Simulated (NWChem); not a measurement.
```tsv
	SMILES	formula	geometry optimised at
A	[F][ZnH]	ZnHF	PBE0/def2-SVP
B	[BeH][F]	BeHF	PBE-D3(BJ)/def2-SVP
C	CBS	CH5BS	PBE-D3(BJ)/def2-SVP
D	[SH][InH][SH]	InH3S2	PBE-D3(BJ)/def2-SVP
```

**Question.** Rank by lowest singlet excitation energy, lowest first, as NWChem gives it at B3LYP/def2-SVP, TDA; def2 core potentials past Kr. Flexible species stand in one conformer each, which need not be the lowest.

**Answer.** D (4.52 eV), C (6.34 eV), A (7.22 eV), B (8.37 eV)
